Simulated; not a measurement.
A made-up structure of CH$_{2}$OSSi, singlet:

```csv
atom,x (Å),y (Å),z (Å)
O1,-1.6327,1.5599,-1.9779
Si2,-0.1245,-1.0817,0.2475
C3,0.8880,0.2390,0.0591
S4,-0.4855,0.8285,-0.9419
H5,1.8095,0.7770,0.1932
H6,-1.2296,1.6085,-0.1055
```

It is relaxed with PBE-D4/def2-SVP and then PBE0-D4/def2-TZVP. Atoms count as bonded within 1.22 times the sum of their covalent radii (H–H: 0.88 Å). The end point is not checked to be a true minimum.

**Question.** Does its bonding change? (Judge from chemistry; the calculation decides.)

**Answer.** By the calculation: No: no bond forms or breaks.

Where it ends: The first stage lowers the energy by 2.58 eV in 8 steps. It ends as CH₂OSSi ([O][SH]1[CH][Si]1):
```json
{"atom": "O1", "x (Å)": "-1.0292", "y (Å)": "1.3032", "z (Å)": "-2.0138"}
{"atom": "Si2", "x (Å)": "-0.1526", "y (Å)": "-1.1695", "z (Å)": "0.1380"}
{"atom": "C3", "x (Å)": "0.7391", "y (Å)": "0.3358", "z (Å)": "-0.1069"}
{"atom": "S4", "x (Å)": "-0.7636", "y (Å)": "0.8136", "z (Å)": "-0.6609"}
{"atom": "H5", "x (Å)": "1.6700", "y (Å)": "0.8858", "z (Å)": "-0.0758"}
{"atom": "H6", "x (Å)": "-1.2384", "y (Å)": "1.7624", "z (Å)": "0.1939"}
```

Labels in which every atom is bracketed show which atoms are joined, not bond orders.

For scale, one of the runs: PBE0-D4/def2-TZVP relaxation, 148 basis functions, launched by `dft run in.yaml --threads 2 --pin off --events-out ev --progress --plain --max-ram 4352MiB`. Hardware: 2 CPU threads of an Arm Neoverse N1, shared host. Wall time about 38 s.
